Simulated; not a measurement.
Values are calculated unless marked as measured or tabulated.
Ru4+, configuration [Kr] 4d3 4f1 (not the ground configuration).

Level of theory: Dirac Kohn-Sham, BLYP, spin-unpolarised, spherical densities, point nucleus; open shells fill j = l - 1/2 first (a radial shooting solver on a logarithmic mesh with Libxc functionals).

Energy parts (eV):
part                       energy
total                 -123190.749
kinetic                128214.808
electron-nucleus      -295688.790
Hartree                 47881.064
exchange-correlation    -3597.831

Orbitals (lengths in bohr, moments of r in powers of bohr; <r^-3> diverges for s and p1/2; r(max) is where P^2 peaks; r(90%) holds 90 % of the orbital's charge):
\begin{tabular}{lrrrrr}
orbital & occ. & eigenvalue (eV) & r(90%) & <r^-3> & r(max) \\ \hline
1s1/2 & 2 & -21990.20 & 0.0599 & - & 0.02171 \\
2s1/2 & 2 & -3213.058 & 0.225 & - & 0.1230 \\
2p1/2 & 2 & -2973.799 & 0.202 & - & 0.09546 \\
2p3/2 & 4 & -2842.807 & 0.209 & 2803 & 0.09945 \\
3s1/2 & 2 & -614.4627 & 0.594 & - & 0.3617 \\
3p1/2 & 2 & -521.6985 & 0.597 & - & 0.3484 \\
3p3/2 & 4 & -499.4358 & 0.613 & 483.3 & 0.3579 \\
3d3/2 & 4 & -335.2633 & 0.608 & 72.27 & 0.2990 \\
3d5/2 & 6 & -330.9189 & 0.612 & 68.57 & 0.3018 \\
4s1/2 & 2 & -132.6348 & 1.44 & - & 0.9065 \\
4p1/2 & 2 & -104.2012 & 1.56 & - & 0.9522 \\
4p3/2 & 4 & -100.5084 & 1.60 & 80.46 & 0.9753 \\
4d3/2 & 3 & -56.7231 & 2.03 & 8.290 & 1.122 \\
4d5/2 & 0 & -56.2344 & 2.04 & 7.846 & 1.131 \\
4f5/2 & 1 & -20.8674 & 4.17 & 0.2422 & 2.238 \\
4f7/2 & 0 & -20.8589 & 4.17 & 0.2408 & 2.241 \\
5s1/2 & 0 & -42.0636 & 3.29 & - & 2.154 \\
5p1/2 & 0 & -34.4729 & 3.69 & - & 2.398 \\
5p3/2 & 0 & -33.7945 & 3.76 & 14.89 & 2.447 \\
\end{tabular}

The highest occupied level is 4f5/2 at -20.867 eV. The configuration is held as typed, so some empty levels lie below it. Summed over all electrons, <r^2> = 28.20 bohr^2, which gives a Langevin (diamagnetic) susceptibility term of -22.3 x 10^-6 cm^3/mol.

Timing: the calculation behind this needed 0.17 s on one thread (processor not recorded).
